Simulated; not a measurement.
`C[SiH](Cl)[SbH2]` and `C[SiH](O)[SbH2]` differ in one atom or group.

PBE0-D4/def2-TZVP geometries, multiplicity 1. Each molecule was computed in one conformer, which needn't be the lowest.

Elements past krypton have def2 core potentials.

| property | `C[SiH](Cl)[SbH2]` |
| --- | --- |
| HOMO energy (PBE/def2-TZVPP) / eV | -6.20 |
| HOMO energy (PBE0/def2-TZVPP) / eV | -7.20 |
| HOMO energy (ωB97M-V/def2-TZVPP) / eV | -9.17 |
| HOMO energy (B3LYP/def2-TZVPP) / eV | -7.01 |
| LUMO energy (ωB97M-V/def2-TZVPP) / eV | 1.18 |
| LUMO energy (B3LYP/def2-TZVPP) / eV | -0.66 |

Task: Give the same properties after the change, and the shifts. (An estimate is asked.)

Result: The calculation gave: 
```tsv
property	`C[SiH](O)[SbH2]`	shift
HOMO energy (PBE/def2-TZVPP) / eV	-5.93	0.27
HOMO energy (PBE0/def2-TZVPP) / eV	-6.91	0.29
HOMO energy (ωB97M-V/def2-TZVPP) / eV	-8.89	0.28
HOMO energy (B3LYP/def2-TZVPP) / eV	-6.73	0.28
LUMO energy (ωB97M-V/def2-TZVPP) / eV	1.41	0.23
LUMO energy (B3LYP/def2-TZVPP) / eV	-0.47	0.19
```

With PBE0 the HOMO rises by 0.29 eV and the LUMO rises by 0.18 eV, so the gap narrows by about 0.11 eV. PBE moves the HOMO by 0.27 eV and ωB97M-V by 0.28 eV.

B3LYP here is the variant with VWN-RPA as its local correlation; programs differ in this.

Spin–orbit coupling is left out; it splits and shifts lone-pair levels of the heavy atoms by tenths of an eV.

Positive LUMOs are unbound, so they and the gaps depend on the basis.

Wall-clock times of runs on species here (10 to 11 atoms): PBE0-D4/def2-TZVPP single point (2 runs), 3.5 to 4.4 s each; B97M-V/def2-TZVPP single point, 12 s; wB97M-V/def2-TZVPP single point (2 runs), 14 to 15 s each; PBE0-D4/def2-TZVP relaxation (2 runs), 30 to 49 s each; PBE0-D4/def2-TZVP vibrational analysis, 3.2 min. They ran on 4 threads of Arm Neoverse V1. The hosts were shared with other jobs. The program was a development build.
